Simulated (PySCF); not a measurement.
Species: C7H6N2.
Atom-mapped SMILES: `[cH:1]1[cH:2][cH:3][n:4]2[cH:5][n:6][cH:7][c:8]2[cH:9]1` (hydrogens: H10 on C1; H11 on C2; H12 on C3; H13 on C5; H14 on C7; H15 on C9)

Geometry (PBE0-D3(BJ)/def2-SVP, Å), atoms numbered from 1 in this order:
```xyz
15
C7H6N2 angstrom
C      2.0880    0.5366    0.0493
C      1.9227   -0.8809   -0.0382
C      0.6787   -1.4299   -0.0596
N     -0.4223   -0.6108    0.0037
C     -1.7585   -0.8947    0.0004
N     -2.4827    0.1997    0.0776
C     -1.6216    1.2421    0.1332
C     -0.3083    0.7851    0.0903
C      0.9907    1.3513    0.1120
H      3.0934    0.9612    0.0658
H      2.7918   -1.5383   -0.0885
H      0.4833   -2.5012   -0.1249
H     -2.1315   -1.9167   -0.0604
H     -1.9588    2.2755    0.2016
H      1.0878    2.4364    0.1793
```

Linear response at CAM-B3LYP/def2-SVPD (PySCF, frozen core in the response, non-relativistic).

Static isotropic polarisability: 94.10 au (13.94 Å³), principal values 52.2, 100.0, 130.2 au.

Question: What is the polarisability at 1064 nm and at the sodium D line?

Answer: 95.60 au at 1064 nm (+1.6 %), 99.50 au at 589.3 nm (+5.7 %). The rise at 589.3 nm is 3.61 times that at 1064 nm; a pure ω² law gives 3.26. The lowest singlet lies at 317 nm, shorter than both wavelengths.

Question: What is the isotropic C6 coefficient between two such molecules, C6 = (3/π)∫α(iω)² dω?

Answer: 3190 au (Eh·bohr⁶) by a ten-point quadrature over imaginary frequencies, which is 1910 eV·Å⁶ or 184 J·nm⁶/mol.

Question: Which effective excitation energy ω̄ makes London's formula C6 = (3/4)α²ω̄ exact here?

Answer: ω̄ = 4·C6/(3α²) = 0.480 Eh = 13.1 eV. A one-pole form α(ω) = α/(1 − ω²/ω̄²) fitted to the 1064 nm value gives 9.3 eV. London's choice of the ionisation energy (7.67 eV, ΔSCF at the same level) gives C6 = 1870 au, 41 % too low.

Question: What molar refraction at the D line follows from R = (4π/3)·N_A·α′, with α′ the polarisability volume?

Answer: α′ = 14.74 Å³ gives R = 37.19 cm³/mol, for isolated, non-vibrating species.

Question: What three-body coefficient follows from the one-pole estimate C9 = (3/4)·α·C6?

Answer: 225000 au. This is an estimate from the two numbers above, not a computed integral.

Question: What n − 1 at the D line would an ideal gas of it have at 273.15 K and 1 atm (2.6868 × 10¹⁹ cm⁻³), by n − 1 = 2π·N·α′?

Answer: 24.89 × 10⁻⁴, a formal value whether or not that pressure can be reached.

Question: How many electrons N does the Slater–Kirkwood formula C6 = (3/4)·√N·α^(3/2) need to give this C6?

Answer: N = (4·C6/3)²/α³ = 21.7; the species has 62 electrons in all.

Question: How anisotropic is the static polarisability, by Δα² = ½[(α1 − α2)² + (α2 − α3)² + (α3 − α1)²]?

Answer: Δα = 68.1 au, or 0.72 of the isotropic value.

Question: The lowest 6 singlets have (eV, f): 3.91, 0.055; 5.03, 0.098; 5.59, 0.000; 6.21, 0.002; 6.23, 0.001; 6.26, 0.619. What share of the static polarisability do they carry in the sum over states α = Σ f/ω²?

Answer: 17.30 au, 18.4 % of α; the largest term, 11.71 au, is that of the state at 6.26 eV. Their oscillator strengths add up to 0.78. Higher states carry the rest.

Run times: of two timed runs behind this (TDDFT CAM-B3LYP/def2-SVPD; inputs of 15 atoms), the shorter needed 78 s of wall time and the longer 2.2 min, on one thread (processor not recorded).
